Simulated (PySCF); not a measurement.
Isomers of C4H7B and their computed core-level spectra.

Method: PySCF, delta-SCF UKS SCAN, pcX-2 on the ionised atom, pcseg-1 elsewhere, spin-free X2C. Geometries: PBE0-D3(BJ)/def2-SVP; isolated species, one conformer each.

Line lists (1s up to Mg, 2p3/2 beyond; areas count atoms within a level, one atom standing for each set equivalent by bonding):
1. B 1s: 195.58 eV; C 1s: 289.66 (area 1), 289.98 (area 1), 290.47 (area 1), 291.76 (area 1) eV
2. B 1s: 195.69 eV; C 1s: 290.60 (area 1), 290.93 (area 2), 291.03 (area 1) eV
3. B 1s: 195.45 eV; C 1s: 290.37 (area 1), 290.45 (area 1), 290.95 (area 1), 291.01 (area 1) eV

Structures:
A. `CBC#CC`
B. `C1(=C)[C@H](B)C1`
C. `B[C@H]1[C@H]2C[C@@H]12`

Match each list to its structure.

- 1 = A: another candidate has the same counts of sites, so positions decide. B 1s: 195.58 three-coordinate boron; C 1s: 289.66 alkyne carbon, 289.98 sp3 carbon bound to boron, 290.47 alkyne carbon, 291.76 propargylic carbon.
- 2 = C: no other candidate has these counts of sites. B 1s: 195.69 three-coordinate boron; C 1s: 290.60 sp3 carbon bound to boron, 290.93 sp3 carbon at a ring junction (×2), 291.03 three-membered-ring carbon.
- 3 = B: another candidate has the same counts of sites, so positions decide. B 1s: 195.45 three-coordinate boron; C 1s: 290.37 terminal =CH2 carbon, 290.45 sp3 carbon bound to boron, 290.95 fully substituted alkene carbon, 291.01 allylic carbon.

4 of these hole states are spin-contaminated (⟨S²⟩ up to 0.99, against 0.75; counted from 0.85) and less certain.

Timing: 3 timed runs behind this (inputs of 12 atoms) took 30 to 40 s of wall time each, on one thread of Arm Neoverse N1 (where recorded). Some hosts were shared with other jobs, which can slow a run.
